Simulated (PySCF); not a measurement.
# What settings do to a single point of Ra2H4

The sound run of Ra2H4 (singlet) uses PySCF 2.14.0, RKS TPSS, Ra CRENBL with ECP78, H def2-SVP; non-relativistic Hamiltonian with scalar-relativistic core potentials where named; density fitting; no spin-orbit coupling, grid (50, 194), threshold 1e-8 Eh and 55 cycles, at the relaxed geometry:

```xyz
6

Ra    0.0000    0.5784    2.1020
Ra    0.0000    0.5784   -2.1020
H     1.4693    0.6492    0.0000
H    -1.4693    0.6492    0.0000
H     0.0000   -1.5767    3.1155
H     0.0000   -1.5767   -3.1155
```

There Ra1 has a Mulliken charge of 0.95 e and the dipole about the centre of mass is 11.55 D. Each run below changes one thing and starts from free metal ions and neutral atoms unless it says otherwise; with 55 cycles, smearing, a level shift and second-order steps follow where DIIS fails, and their cycles count. Energy shifts count from the sound run.

```csv
change,outcome,cycles,energy shift (eV),largest force component (eV/Å),charge on Ra1 (e),dipole about the centre of mass (D)
cycle limit 8,not converged,8,–,–,–,–
```

(1) One further run converged with energy shift (eV) 0.27, largest force component (eV/Å) 0.82, charge on Ra1 (e) 0.97, dipole about the centre of mass (D) 10.53. Which change was it?
A. start from a density of up to 30 smeared cycles (not counted)
B. all coordinates × 0.94
C. threshold 0.001

(2) And the other changes listed?

Forces carry noise of the integration grid, about 0.01 to 0.03 eV/Å.

No frequency check is given that shows the relaxed geometry to be a minimum.

## Answers

(1) B.

(2) 
```tsv
change	outcome	cycles	energy shift (eV)	largest force component (eV/Å)	charge on Ra1 (e)	dipole about the centre of mass (D)
start from a density of up to 30 smeared cycles (not counted)	converged	8	0.0000	0.01	0.95	11.55
threshold 0.001	converged	7	0.0005	0.01	0.95	11.46
```

Run times: 6 timed runs behind this (inputs of 6 atoms; 1 unconverged or failed) lasted 1.7 to 92 s of wall time each (median 3.9 s), on 2 threads of Arm Neoverse V1. The hosts were shared, so the times are rough.
